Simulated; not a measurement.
`S[CH2][ZnH]` + `OC(F)F` → `FC(F)[O][ZnH]` + CH₃SH at 700 K and 1 bar (ligand exchange at a Zn–C bond).

Computed with an electronic-structure code on PBE0-D4/def2-TZVP structures; ΔE is electronic, products minus reactants. CCSD(T)/CBS adds triple-zeta CCSD(T) − MP2 to the extrapolated MP2 energy (def2 sets, frozen cores). This one scheme is used for every species. Scalar relativity is left out up to krypton. Each species was taken in one conformer, which may not be the lowest.

| species | CCSD(T)/CBS energy (Eh) | H − E (kJ/mol) | S (J/(mol·K)) |
| --- | --- | --- | --- |
| `S[CH2][ZnH]` | -2216.58625 | 165.9 | 392.6 |
| `OC(F)F` | -314.01610 | 142.9 | 339.1 |
| `FC(F)[O][ZnH]` | -2092.41029 | 147.7 | 431.1 |
| CH₃SH | -438.22835 | 160.2 | 309.0 |

H − E and S are ideal-gas, rigid-rotor, harmonic terms from PBE0-D4/def2-TZVP, for one conformer and one mirror image of each species. 1 Eh = 2625.50 kJ/mol, R = 8.31446 J/(mol·K).

Question: By hand: ΔE, ΔH, ΔS and ΔG.

Answer: ΔE = (-2092.41029) + (-438.22835) − (-2216.58625) − (-314.01610) = -0.03629 Eh = -95.3 kJ/mol. Δ(H − E) = 147.7 + 160.2 − 165.9 − 142.9 = -0.9, so ΔH = -96.2 kJ/mol. ΔS = 431.1 + 309.0 − 392.6 − 339.1 = 8.4 J/(mol·K). ΔG = -96.2 − 700 × (8.4)/1000 = -102.1 kJ/mol.

Question: By hand: the equilibrium constant, and the temperature at which ΔG would vanish if ΔH and ΔS stayed fixed.

Answer: log₁₀ K = −ΔG/(RT ln 10) = 7.6. ΔH and −TΔS have one sign here, so there is no such temperature.

The number of gas molecules stays the same, so ΔS is small and ΔH decides. A doubt of 5 kJ/mol in ΔE shifts log₁₀ K by 0.4 here. Other conformers and mirror images would add mixing entropy, several J/(mol·K) or more a flexible species. Modes under 60 cm⁻¹, often nearly free rotors, make the harmonic entropy too high. These are equilibria of isolated gas molecules and say nothing of rates. Largest T1 diagnostic: 0.015 (customary marks: 0.02 for closed shells, 0.045 for open ones).

ΔS is within the doubt of such terms, so its sign, and with it that verdict, could turn.

Wall-clock times of runs on species here (6 to 7 atoms): PBE0-D4/def2-TZVP relaxation (4 runs), 2.7 to 49 s each; PBE0-D4/def2-TZVP vibrational analysis (4 runs), 7.5 s to 2.5 min each. They ran on 2 to 4 threads of various Arm Neoverse and Intel Xeon processors (where recorded). Some hosts were shared, so the times are rough. The program was a development build.
